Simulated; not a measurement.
The gradient vanishes at this geometry of PbCl4 (point group D4h).

```xyz
5

Pb     0.0000     0.0000     0.0008
Cl     2.4520     0.0000    -0.0002
Cl     0.0000     2.4520    -0.0002
Cl    -2.4520     0.0000    -0.0002
Cl     0.0000    -2.4520    -0.0002
```
Charge 0, spin multiplicity 1.

### Question
Minimum or saddle, according to B3LYP (VWN5)-D3(BJ)/def2-TZVP with def2 ECPs, restricted?

### Answer
First-order saddle, 76i cm⁻¹. Modes (cm⁻¹): 76i, 92, 126, 126, 150, 260, 294, 316, 316. The lowest imaginary mode moves mainly Cl2, Cl3, Cl4, Cl5. Stepping along it and relaxing lowers the energy by 119.3 kJ/mol: the bonds are kept, in a shape that is tetrahedral (that point against this one: Cl–Pb 2.41 against 2.45 Å; sorted bond angles differing by up to 70°), and the point group is then Td (minimum). The finite-difference Hessian keeps the D3 coordination weights fixed. Spin–orbit coupling is left out, which matters for heavy atoms.
